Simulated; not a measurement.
Consider the cleavage of the Si–Si bond: `C[Si](O)(O)[SiH3]` + `BO` → `BO[Si](C)(O)O` + SiH₄.

Calculated with an electronic-structure code (gas phase, PBE0-D4/def2-TZVP geometries, no zero-point term in ΔE). CBS: MP2 limit from def2 TZ/QZ plus the TZ coupled-cluster correction, frozen cores. This one scheme is used for every species. DFT in def2-TZVPP. B3LYP here is the variant with VWN-RPA as its local correlation; programs differ in this. Each species was taken in one conformer, which may not be the lowest.

| level | ΔE (kJ/mol) | difference from CCSD(T)/CBS |
| --- | --- | --- |
| PBE-D4 | -104.4 | 27.0 |
| r2SCAN-D4 | -127.7 | 3.7 |
| PBE0-D4 | -114.9 | 16.5 |
| B3LYP-D4 | -130.0 | 1.4 |
| ωB97X-V | -128.9 | 2.5 |
| ωB97M-V | -135.1 | -3.7 |
| B2PLYP | -134.6 | -3.2 |
| PBE | -104.2 | 27.2 |
| r2SCAN | -127.7 | 3.7 |
| PBE0 | -114.9 | 16.5 |
| B3LYP | -129.8 | 1.6 |
| HF/def2-TZVPP | -158.1 | -26.7 |
| MP2/def2-TZVPP | -138.0 | -6.6 |
| SCS-MP2/def2-TZVPP | -140.9 | -9.5 |
| CCSD/def2-TZVPP | -136.8 | -5.4 |
| CCSD(T)/def2-TZVPP | -133.3 | -1.9 |
| HF/def2-QZVPP | -159.9 | -28.5 |
| MP2/def2-QZVPP | -137.6 | -6.2 |
| SCS-MP2/def2-QZVPP | -140.4 | -9.0 |
| HF/CBS(def2) | -160.1 | -28.7 |
| MP2/CBS(def2) | -136.2 | -4.8 |
| CCSD/CBS(def2) | -134.9 | -3.5 |
| CCSD(T)/CBS | -131.4 | 0 |

Largest T1 diagnostic among the species: 0.014.

In def2-TZVPP, CCSD(T) changes the Hartree–Fock value by +24.9 kJ/mol (the triples alone add +3.5 kJ/mol) and MP2 changes it by +20.1 kJ/mol. From PBE to PBE0 (25 % exact exchange), in def2-TZVPP and without D4, ΔE moves by −10.7 kJ/mol.

CCSD(T)/CBS has its own doubt, a few kJ/mol and more with outer-core shells, so smaller differences from it don't rank the levels.

Wall times of runs on species here (5 to 13 atoms): PBE0-D4/def2-TZVPP single point (4 runs), 0.45 to 3.8 s each on 2 threads, plus one NVIDIA H100 GPU for 2 of the runs; PBE0-D4/def2-TZVP relaxation (4 runs), 2 to 56 s each on 2 threads, plus one NVIDIA H100 GPU for 2 of the runs. The processor was AMD EPYC 7R13 (where recorded). Some hosts and some GPUs were shared, so the times are rough. The program was a development build.
